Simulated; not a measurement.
Input (CCSD(T)/def2-SVP):

Input:
```yaml
crystal:
  periodic: [false, false, false]
  atoms:
    - {symbol: Nb, position_ang: [0.23377099, -0.07053266, 0.29820015]}
    - {symbol: O, position_ang: [1.81205364, -0.68853535, -0.16210776]}
    - {symbol: O, position_ang: [-0.49777101, -1.04272266, 1.56488074]}
    - {symbol: Cl, position_ang: [-1.18228658, 0.98481784, -1.37931706]}
basis:
  gaussian:
    orbitals: def2-SVP
total_charge: -1
magnetization: {spin_polarized: true, initial_magnetization: 1}
correlation: {method: ccsd_t, electrons: outside_noble_gas}
```

Output:

```
Functional definition: HF
integrals: 0.09 GiB planned
737 factors; integrals over basis functions are off by at most 8.3e-4 eV
mean field: 0.31 GiB planned
mean field evaluation 1: about -18099.9457 eV, gradient 4.1e1 eV
mean field evaluation 2: about -18100.0885 eV, gradient 4.2e1 eV
mean field evaluation 4: about -18108.8861 eV, gradient 3.4e0 eV
mean field evaluation 8: about -18109.2302 eV, gradient 5.9e-1 eV
mean field evaluation 16: about -18109.2587 eV, gradient 2.1e-6 eV
mean field evaluation 32: about -18106.3105 eV, gradient 7.9e-1 eV
mean field evaluation 64: about -18109.2320 eV, gradient 1.2e0 eV
mean field evaluation 96: about -18106.7651 eV, gradient 1.6e-1 eV
mean field evaluation 128: about -18105.8233 eV, gradient 1.6e-2 eV
mean field evaluation 160: about -18108.0215 eV, gradient 2.7e-1 eV
mean field evaluation 192: about -18106.6031 eV, gradient 2.6e-3 eV
mean field evaluation 224: about -18108.0059 eV, gradient 6.8e-1 eV
mean field evaluation 256: about -18106.2227 eV, gradient 4.4e-1 eV
mean field evaluation 288: about -18106.3520 eV, gradient 4.1e-2 eV
mean field evaluation 320: about -18106.6699 eV, gradient 8.4e-1 eV
mean field -18109.25867063 eV, -665.5029812491 hartree, gradient 8.0e-6 eV, S^2 0.802723; 11 other end points of the search recorded, 0 dependent functions left out
determinant -18109.25867063 eV, -665.5029812491 hartree, with singles and doubles -18127.44193333 eV, -666.1712038284 hartree
determinant -18108.02213493 eV, -665.4575394004 hartree, with singles and doubles -18125.94595477 eV, -666.1162276302 hartree
determinant -18106.76762335 eV, -665.4114369504 hartree, with singles and doubles -18123.66713844 eV, -666.0324826747 hartree
determinant -18106.60308548 eV, -665.4053902949 hartree, with singles and doubles -18124.42391692 eV, -666.0602937712 hartree
determinant -18106.35303025 eV, -665.3962009348 hartree, with singles and doubles -18124.02525018 eV, -666.0456430385 hartree
determinant -18106.13174594 eV, -665.3880688865 hartree, with singles and doubles -18123.31245503 eV, -666.0194482999 hartree
determinant -18105.82330549 eV, -665.3767339089 hartree, with singles and doubles -18122.59763582 eV, -665.9931791783 hartree
11 core orbitals not correlated
reference -18109.25867063 eV, -665.5029812491 hartree; 13, 12 occupied and 53, 54 virtual orbitals, 737 factors
second order -18.71449437 eV of doubles, -0.00000000 eV of singles
coupled cluster: 0.35 GiB planned
cycle   1  -18.18945229 eV  change   -6.2e-3 eV  update   4.2e-3
cycle   2  -18.18560307 eV  change    3.8e-3 eV  update   3.4e-3
cycle   3  -18.18762911 eV  change   -2.0e-3 eV  update   2.2e-3
cycle   4  -18.18896023 eV  change   -1.3e-3 eV  update   7.1e-4
cycle   5  -18.19179171 eV  change   -2.8e-3 eV  update   3.4e-4
cycle   6  -18.19124383 eV  change    5.5e-4 eV  update   1.3e-4
cycle   7  -18.19125408 eV  change   -1.0e-5 eV  update   9.0e-5
cycle   8  -18.19126228 eV  change   -8.2e-6 eV  update   5.1e-5
cycle   9  -18.19123533 eV  change    2.7e-5 eV  update   3.6e-5
cycle  10  -18.19123840 eV  change   -3.1e-6 eV  update   2.0e-5
perturbative correction -0.91410959 eV, -0.0335929078 hartree
Total energy: -18128.36401862 eV, -666.2050898377 hartree
```

The spin state was set by rule; other spins were not relaxed.
